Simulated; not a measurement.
Results of a calculation; reference values are marked as such.
Np79+, configuration [Ne] 3s2 3p2.

Code: a radial shooting solver on a logarithmic mesh with Libxc functionals. Model: scalar-relativistic Kohn-Sham, PBEsol, spin-polarised, spherical densities, finite nucleus; open shells are filled with parallel spins first (spin-orbit coupling, left out, can overturn this in heavy ions); Fermi nuclear charge, rms radius 5.7436 fm.

Energy parts (eV):
| part | energy |
|---|---|
| total | -551676.40 |
| kinetic | 684746.52 |
| electron-nucleus | -1271202.50 |
| Hartree | 40356.45 |
| exchange-correlation | -5576.88 |

Orbitals (lengths in bohr, moments of r in powers of bohr; <r^-3> diverges for s and p1/2; r(90%) holds 90 % of the orbital's charge):
| orbital | occ. | eigenvalue (eV) | r(90%) | <r^-3> | <r> | <r^2> |
|---|---|---|---|---|---|---|
| 1s up | 1 | -126597.3 | 0.0249 | - | 0.01344 | 0.0002539 |
| 1s down | 1 | -126586.4 | 0.0249 | - | 0.01344 | 0.0002539 |
| 2s up | 1 | -29630.50 | 0.0871 | - | 0.05585 | 0.003710 |
| 2s down | 1 | -29622.16 | 0.0871 | - | 0.05584 | 0.003708 |
| 2p up | 3 | -25828.08 | 0.0848 | 50980 | 0.05197 | 0.003303 |
| 2p down | 3 | -25816.84 | 0.0848 | 50970 | 0.05196 | 0.003301 |
| 3s up | 1 | -11970.68 | 0.198 | - | 0.1360 | 0.02113 |
| 3s down | 1 | -11934.10 | 0.198 | - | 0.1360 | 0.02115 |
| 3p up | 2 | -10874.83 | 0.204 | 14830 | 0.1373 | 0.02182 |
| 3p down | 0 | -10838.67 | 0.204 | 14820 | 0.1373 | 0.02185 |
| 3d up | 0 | -10145.24 | 0.186 | 1691 | 0.1223 | 0.01721 |
| 3d down | 0 | -10114.83 | 0.186 | 1698 | 0.1222 | 0.01719 |
| 4s up | 0 | -6360.235 | 0.359 | - | 0.2543 | 0.07295 |
| 4s down | 0 | -6346.084 | 0.359 | - | 0.2546 | 0.07313 |

The highest occupied level is 3p up at -10874.8 eV. The density falls to 0.001 e/bohr^3 at r = 0.43 bohr. For comparison, the ionisation energy in NIST's Atomic Spectra Database is 11730 eV (theoretical). In exact Kohn-Sham theory the highest level is minus the ionisation energy; the functional's error, spin-orbit coupling or QED terms that a run lacks, the filling of open shells and the uncertainty of a tabulated value can all part the two. The spin density at the nucleus is -335.6 e/bohr^3 (1s -411.6, 2s 17.3, 3s 58.8). Spin moment in Bohr magnetons: 2. The electron density at the nucleus is 7.439e+06 e/bohr^3 (large components only).

The run behind this took 0.11 s of wall time on one thread (processor not recorded).
